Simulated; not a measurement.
Results of a calculation; reference values are marked as such.
Question: The mean radii <r> (bohr) of the occupied orbitals of an atom or ion are listed with their occupations. Code: a radial shooting solver on a logarithmic mesh with Libxc functionals. Model: scalar-relativistic Kohn-Sham, PBEsol, spin-polarised, spherical densities, finite nucleus; Fermi nuclear charge, rms radius of each element as measured or else 0.836 A^(1/3) + 0.57 fm.

| orbital | occ. | <r> |
|---|---|---|
| 1s up | 1 | 0.01505 |
| 1s down | 1 | 0.01505 |
| 2s up | 1 | 0.06314 |
| 2s down | 1 | 0.06314 |
| 2p up | 3 | 0.05783 |
| 2p down | 3 | 0.05783 |
| 3s up | 1 | 0.1601 |
| 3s down | 1 | 0.1601 |
| 3p up | 3 | 0.1618 |
| 3p down | 3 | 0.1617 |
| 3d up | 5 | 0.1458 |
| 3d down | 5 | 0.1457 |
| 4s up | 1 | 0.3140 |

Name the element and its charge. Open shells, if any, are filled with parallel spins first.

Answer: Z = 86, radon, charge +57: Rn57+ in [Ar] 3d10 4s1. The 1s radius gives Z: for a bare nucleus <r> = (2 gamma + 1)/(2Z) with gamma = sqrt(1 - (Z/c)^2), 0.01487 bohr for Z = 86, and screening makes it slightly larger (0.01505 here). The occupations add up to 29, and the charge is Z minus that.

The calculation behind this took 0.15 s (wall time) on one thread (processor not recorded).
